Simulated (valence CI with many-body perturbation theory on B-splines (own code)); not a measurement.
# Lr70+: electric-dipole lines

Computed by configuration interaction combined with many-body perturbation theory (CI+MBPT): five valence electrons over a frozen Dirac-Fock core [Ar] 3d10, radial functions for each j: 9 s, 9 p, 8 d, 6 f, 3 g, 1 h, with the one-electron correlation potential Σ1, the two-electron term Σ2, the three-electron term Σ3, Breit, model QED; selected CI, second order for the rest (own B-spline code, finite nucleus).

The last digits are not significant, and no measured levels were compared; by estimate large intervals hold to a few tenths of a per cent, small ones and those within an open d or f shell to about a per cent. Among the levels kept, up to 550 cm⁻¹ of a level comes from second order outside the variational space, and about a tenth of that is noise between levels of different J, which matters for small intervals.

Lines 201 to 228 of 228 in falling wavelength, among levels below 10197 × 10³ cm⁻¹, chosen from the strongest by gf and those to the six lowest levels. Wavelengths and rates use the calculated energies. Electric multipoles are in the length gauge, E1 and E2 with the static RPA response of the core. Weak lines are less certain than strong ones. Lines between different terms over intervals too small for the method are left out, as are lines whose strength nearly cancels. The highest levels of a list are the least certain.

Levels are named by their leading jj configuration (3d3/2^4 stands for four electrons in 3d with j = 3/2), which in mixed levels can hold well under half, so a name can repeat and another be missing. Letters in brackets count levels of one name in rising energy.

| λ vac (Å) | Upper | Lower | A (s⁻¹) | log gf | Branch % |
| --- | --- | --- | --- | --- | --- |
| 14.29 | (4s^2 4p1/2 4d3/2^2) J=1/2 | (4s^2 4p1/2^2 4d3/2) J=3/2 | 1.83e+13 | 0.05 | 99.4 |
| 14.28 | (4s^2 4p1/2 4p3/2 4d3/2) J=3/2 [b] | (4s^2 4p1/2^2 4p3/2) J=3/2 | 2.81e+13 | 0.54 | 99.9 |
| 14.27 | (4s^2 4p1/2 4d3/2 4d5/2) J=3/2 [b] | (4s^2 4p1/2^2 4d5/2) J=5/2 | 1.53e+13 | 0.27 | 93.5 |
| 14.26 | (4s^2 4p1/2 4p3/2 4d3/2) J=1/2 [b] | (4s^2 4p1/2^2 4p3/2) J=3/2 | 2.21e+13 | 0.13 | 99.8 |
| 14.22 | (4s^2 4p1/2 4p3/2 4f5/2) J=5/2 [c] | (4s^2 4p1/2^2 4d5/2) J=5/2 | 1.16e+13 | 0.32 | 86.9 |
| 14.18 | (4s^2 4p1/2 4p3/2 4f5/2) J=3/2 [b] | (4s^2 4p1/2^2 4d5/2) J=5/2 | 8.77e+12 | 0.02 | 85.5 |
| 14.17 | (4s^2 4p1/2 4d3/2^2) J=3/2 | (4s^2 4p1/2^2 4d3/2) J=3/2 | 3.32e+13 | 0.60 | 99.6 |
| 14.12 | (4s 4p1/2^2 4p3/2 4d5/2) J=5/2 [a] | (4s^2 4p1/2^2 4d3/2) J=3/2 | 7.78e+06 | -5.86 | 0.0 |
| 13.96 | (4s 4p1/2^2 4p3/2 4d5/2) J=3/2 [a] | (4s^2 4p1/2^2 4d3/2) J=3/2 | 1.51e+12 | -0.75 | 45.7 |
| 13.77 | (4s^2 4p3/2^3) J=3/2 | (4s^2 4p1/2^2 4d3/2) J=3/2 | 4.00e+09 | -3.34 | 11.0 |
| 13.70 | (4s 4p1/2^2 4p3/2 4d5/2) J=1/2 | (4s^2 4p1/2^2 4d3/2) J=3/2 | 4.34e+10 | -2.61 | 2.6 |
| 13.65 | (4s 4p1/2^2 4p3/2 4d5/2) J=3/2 [b] | (4s^2 4p1/2^2 4d3/2) J=3/2 | 5.70e+09 | -3.20 | 0.1 |
| 13.59 | (4s 4p1/2^2 4p3/2 4d5/2) J=5/2 [b] | (4s^2 4p1/2^2 4d3/2) J=3/2 | 4.91e+09 | -3.09 | 0.1 |
| 12.98 | (4s^2 4p1/2 4p3/2 4d5/2) J=3/2 [a] | (4s^2 4p1/2^2 4p3/2) J=3/2 | 1.95e+10 | -2.71 | 2.0 |
| 12.97 | (4s^2 4p1/2 4d3/2 4d5/2) J=5/2 | (4s^2 4p1/2^2 4d3/2) J=3/2 | 1.73e+09 | -3.58 | 0.1 |
| 12.94 | (4s^2 4p1/2 4p3/2 4d5/2) J=5/2 [a] | (4s^2 4p1/2^2 4p3/2) J=3/2 | 3.79e+10 | -2.24 | 4.1 |
| 12.91 | (4s^2 4p1/2 4d3/2 4d5/2) J=3/2 [a] | (4s^2 4p1/2^2 4d3/2) J=3/2 | 3.26e+10 | -2.49 | 1.9 |
| 12.87 | (4s^2 4p1/2 4d3/2 4d5/2) J=1/2 | (4s^2 4p1/2^2 4d3/2) J=3/2 | 3.42e+07 | -5.77 | 0.0 |
| 12.75 | (4s^2 4p1/2 4p3/2 4d5/2) J=5/2 [b] | (4s^2 4p1/2^2 4p3/2) J=3/2 | 1.11e+10 | -2.79 | 0.4 |
| 12.66 | (4s^2 4p1/2 4p3/2 4f5/2) J=5/2 [a] | (4s^2 4p1/2^2 4d3/2) J=3/2 | 6.91e+08 | -4.00 | 0.0 |
| 12.66 | (4s^2 4p1/2 4p3/2 4d5/2) J=3/2 [b] | (4s^2 4p1/2^2 4p3/2) J=3/2 | 6.70e+10 | -2.19 | 4.2 |
| 12.63 | (4s^2 4p1/2 4p3/2 4d5/2) J=1/2 | (4s^2 4p1/2^2 4p3/2) J=3/2 | 7.64e+10 | -2.44 | 3.9 |
| 12.63 | (4s^2 4p1/2 4p3/2 4f5/2) J=3/2 [a] | (4s^2 4p1/2^2 4d3/2) J=3/2 | 3.10e+09 | -3.53 | 0.2 |
| 12.62 | (4s^2 4p1/2 4p3/2 4f5/2) J=5/2 [b] | (4s^2 4p1/2^2 4d3/2) J=3/2 | 7.63e+09 | -2.96 | 0.1 |
| 12.49 | (4s^2 4p1/2 4d3/2 4d5/2) J=3/2 [b] | (4s^2 4p1/2^2 4d3/2) J=3/2 | 5.67e+09 | -3.28 | 0.0 |
| 12.44 | (4s^2 4p1/2 4p3/2 4f5/2) J=5/2 [c] | (4s^2 4p1/2^2 4d3/2) J=3/2 | 2.69e+09 | -3.43 | 0.0 |
| 12.41 | (4s^2 4p1/2 4p3/2 4f5/2) J=3/2 [b] | (4s^2 4p1/2^2 4d3/2) J=3/2 | 4.41e+09 | -3.39 | 0.0 |
| 12.41 | (4s^2 4p1/2 4p3/2 4f5/2) J=1/2 | (4s^2 4p1/2^2 4d3/2) J=3/2 | 1.57e+10 | -3.14 | 1.5 |

Q: How does gf follow from A for the line at 14.26 Å?

A: gf = 1.4992 × (2J+1)_upper × A / σ², with σ = 7013324 cm⁻¹ and 2J+1 = 2: gf = 1.35.

Cost: the calculation behind this took 3.9 min of wall time on one thread of Arm Neoverse V1. The host was shared with other jobs, which can slow a run.
